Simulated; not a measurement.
Reactions of FGeH$_{5}$Si, SMILES `F[SiH2][GeH3]`.

Gas-phase electronic energies from the program, PBE0-D4/def2-TZVP geometries. CBS: MP2 limit from def2 TZ/QZ plus the TZ coupled-cluster correction, frozen cores. This one scheme is used for every species, atoms too. DFT in def2-TZVPP. B3LYP here is the variant with VWN-RPA as its local correlation; programs differ in this. Open shells (•) are unrestricted, without spin–orbit coupling. Spin–orbit coupling would lower the free atoms: a little for F. For Ge outer-core shells are correlated without core-valence functions, so the limit isn't a true one: a few kJ/mol of doubt a bond, and 10 to 20 or more in all where bonds break to atoms. Scalar relativity is left out up to krypton. One conformer a species, not always the lowest.

```csv
reaction,B3LYP-D4 (eV),B2PLYP (eV),MP2/CBS(def2) (eV),CCSD(T)/CBS(def2) (eV)
`F[SiH2][GeH3]` + `O[SiH]([SiH3])N[SiH3]` → `F[SiH2]N[SiH3]` + `O[SiH]([SiH3])[GeH3]`,-0.13,-0.17,-0.17,-0.15
`F[SiH2][GeH3]` → F• + `[SiH2][GeH3]`•,6.29,6.36,6.87,6.52
`F[SiH2][GeH3]` + NH₃ → `N[SiH2][GeH3]` + H–F,0.87,0.90,0.80,0.83
`F[SiH2][GeH3]` → GeH₄ + `F[SiH]`,2.11,2.10,2.34,2.19
`F[SiH2][GeH3]` → `F[SiH3]` + `[GeH2]`,1.71,1.74,1.97,1.85
`F[SiH2][GeH3]` → H• + `F[SiH][GeH3]`•,4.06,4.07,4.10,4.19
`F[SiH2][GeH3]` + fluoromethane → `FC[SiH2]F` + GeH₄,0.28,0.27,0.29,0.29
`F[SiH2][GeH3]` + `[SiH3]N[SiH3]` → `F[SiH2]N([SiH3])[SiH3]` + GeH₄,-0.74,-0.73,-0.83,-0.77
`F[SiH2][GeH3]` → `[F][GeH3]` + `[SiH2]`,3.26,3.24,3.53,3.35
`F[SiH2][GeH3]` + `BNC` → `BN(C)[SiH2]F` + GeH₄,-0.45,-0.47,-0.56,-0.50
```

Largest T1 diagnostic: 0.015, for `F[SiH]`.

Wall times of runs on species here (2 to 14 atoms): PBE0-D4/def2-TZVPP single point (21 runs), 0.15 to 5.5 s each on 2 to 4 threads, plus one NVIDIA H100 GPU for one of the runs; PBE0-D4/def2-TZVP vibrational analysis (18 runs), 0.9 s to 3.6 min each on 2 to 4 threads, plus one NVIDIA H100 GPU for one of the runs. They ran on various AMD EPYC and Arm Neoverse processors (where recorded). Some hosts and some GPUs were shared with other jobs. The program was a development build.
